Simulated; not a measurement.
`[SiH3]O[SiH2][SiH3]` + `CN[SiH3]` → `CN([SiH3])[SiH3]` + disiloxane at 400 K and 1 bar (cleavage of the Si–Si bond).

Isolated molecules relaxed with PBE0-D4/def2-TZVP; ΔE leaves out vibrations. CCSD(T)/CBS adds triple-zeta CCSD(T) − MP2 to the extrapolated MP2 energy (def2 sets, frozen cores). Each species was taken in one conformer, which may not be the lowest.

```tsv
species	CCSD(T)/CBS energy (Eh)	H − E (kJ/mol)	S (J/(mol·K))
`[SiH3]O[SiH2][SiH3]`	-947.28799	227.3	436.0
`CN[SiH3]`	-386.04948	233.7	327.3
`CN([SiH3])[SiH3]`	-676.35037	283.5	393.2
`[SiH3]O[SiH3]`	-657.01000	172.0	360.5
```

H − E and S are ideal-gas, rigid-rotor, harmonic terms from PBE0-D4/def2-TZVP, for one conformer and one mirror image of each species. 1 Eh = 2625.50 kJ/mol, R = 8.31446 J/(mol·K).

Task: By hand: ΔE, ΔH, ΔS and ΔG.

Result: ΔE = (-676.35037) + (-657.01000) − (-947.28799) − (-386.04948) = -0.02290 Eh = -60.1 kJ/mol. Δ(H − E) = 283.5 + 172.0 − 227.3 − 233.7 = -5.5, so ΔH = -65.6 kJ/mol. ΔS = 393.2 + 360.5 − 436.0 − 327.3 = -9.6 J/(mol·K). ΔG = -65.6 − 400 × (-9.6)/1000 = -61.8 kJ/mol.

Task: By hand: the equilibrium constant, and the temperature at which ΔG would vanish if ΔH and ΔS stayed fixed.

Result: log₁₀ K = −ΔG/(RT ln 10) = 8.1. ΔG = 0 at ΔH/ΔS = 6833 K, far beyond where these terms or the molecules hold.

The number of gas molecules stays the same, so ΔS is small and ΔH decides. A doubt of 5 kJ/mol in ΔE shifts log₁₀ K by 0.7 here. Other conformers and mirror images would add mixing entropy, several J/(mol·K) or more a flexible species. Modes under 60 cm⁻¹, often nearly free rotors, make the harmonic entropy too high. These are equilibria of isolated gas molecules and say nothing of rates. Largest T1 diagnostic: 0.012 (customary marks: 0.02 for closed shells, 0.045 for open ones).

Wall times of runs on species here (9 to 13 atoms): PBE0-D4/def2-TZVP relaxation (4 runs), 6.5 s to 3.1 min each; PBE0-D4/def2-TZVP vibrational analysis (4 runs), 40 s to 2.8 min each. They ran on 2 to 4 threads of Arm Neoverse V2 or Intel Xeon Platinum 8488C (where recorded). Some hosts were shared with other jobs. The program was a development build.
